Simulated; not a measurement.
`O=C(O)[Se][GaH2]` + H₂ → `[GaH2][SeH]` + `O=CO` at 700 K and 1 bar (hydrogenolysis of the Se–C bond).

Isolated molecules relaxed with PBE0-D4/def2-TZVP; ΔE leaves out vibrations. CBS: MP2 limit from def2 TZ/QZ plus the TZ coupled-cluster correction, frozen cores. This one scheme is used for every species. For Ga, Se outer-core shells are correlated without core-valence functions, which leaves a few kJ/mol of doubt a bond. Scalar relativity is left out up to krypton. One conformer a species, not always the lowest. Close contacts that the SMILES don't draw, and that count in the energies: Ga···O 2.18 Å in `O=C(O)[Se][GaH2]`.

```csv
species,CCSD(T)/CBS energy (Eh),H − E (kJ/mol),S (J/(mol·K))
`O=C(O)[Se][GaH2]`,-4514.87854,173.7,463.8
H₂,-1.17544,46.8,155.3
`[GaH2][SeH]`,-4326.46797,101.2,355.1
`O=CO`,-189.60296,123.9,296.8
```

H − E and S are ideal-gas, rigid-rotor, harmonic terms from PBE0-D4/def2-TZVP, for one conformer and one mirror image of each species. For small species the MP2-based limit differs from directly extrapolated CCSD(T) by up to some mEh (0.8 for H₂); such offsets cancel only in part. 1 Eh = 2625.50 kJ/mol, R = 8.31446 J/(mol·K).

Question: By hand: ΔE, ΔH, ΔS and ΔG.

Answer: ΔE = (-4326.46797) + (-189.60296) − (-4514.87854) − (-1.17544) = -0.01695 Eh = -44.5 kJ/mol. Δ(H − E) = 101.2 + 123.9 − 173.7 − 46.8 = 4.6, so ΔH = -39.9 kJ/mol. ΔS = 355.1 + 296.8 − 463.8 − 155.3 = 32.8 J/(mol·K). ΔG = -39.9 − 700 × (32.8)/1000 = -62.9 kJ/mol.

Question: By hand: the equilibrium constant, and the temperature at which ΔG would vanish if ΔH and ΔS stayed fixed.

Answer: log₁₀ K = −ΔG/(RT ln 10) = 4.7. ΔH and −TΔS have one sign here, so there is no such temperature.

TΔS isn't small against ΔH here. A doubt of 5 kJ/mol in ΔE shifts log₁₀ K by 0.4 here. Other conformers and mirror images would add mixing entropy, several J/(mol·K) or more a flexible species. These are equilibria of isolated gas molecules and say nothing of rates. Largest T1 diagnostic: 0.016 (customary marks: 0.02 for closed shells, 0.045 for open ones).

Wall times of runs on species here (2 to 8 atoms): PBE0-D4/def2-TZVP relaxation (4 runs), 0.15 to 51 s each; PBE0-D4/def2-TZVP vibrational analysis (4 runs), 0.15 s to 3 min each. They ran on 2 to 4 threads of AMD EPYC or Arm Neoverse V2 (where recorded). Some hosts were shared, so the times are rough. The program was a development build.
